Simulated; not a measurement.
**Telling isomers of CH6GaN apart by their spectra**

These gas-phase data were calculated for one isomer of CH6GaN at B3LYP-D3(BJ)/def2-SVP (harmonic, unscaled wavenumbers; equilibrium rotational constants with average atomic masses):

| Property | Result |
| --- | --- |
| rotational constants | 17.07, 5.474, 4.256 GHz |
| all wavenumbers above 1500 cm⁻¹ | 3670, 3569, 3132, 3116, 3029, 1953, 1522 |
| dipole moment | 0.68 D (PBE0/def2-TZVPD) |

Candidates:

(1) `C[NH][GaH2]`, a singlet
(2) `[CH3][GaH][NH2]`, a singlet

Task: Which structure fits?

Result: Candidate (2). 2 modes lie between 3250 and 3800 cm⁻¹, one for each N–H bond, while (1) has 1.

The same quantities for all candidates:

```
     rotational constants (GHz)               wavenumbers above 1500 cm⁻¹  dipole (D)  E above the lowest, B3LYP-D3(BJ)/def2-SVP (kcal/mol)
(1)         35.12, 3.678, 3.401        3575, 3097, 3025, 2976, 1978, 1972        0.84                                                  12.4
(2)         17.07, 5.474, 4.256  3670, 3569, 3132, 3116, 3029, 1953, 1522        0.68                                                   0.0
```

Each candidate is one conformer. Programs: an electronic-structure code.

Time and hardware: 6 timed runs behind this (inputs of 9 atoms) took 5.1 to 93 s of wall time each (median 30 s), on 2 threads of Intel Xeon at 2.7 GHz. Launch command: `dft run input.yaml --threads 2 --pin off --max-ram 4350MiB --events-out events.jsonl --progress --plain --runs-dir runs`. The hosts were shared, and the program was a development build.
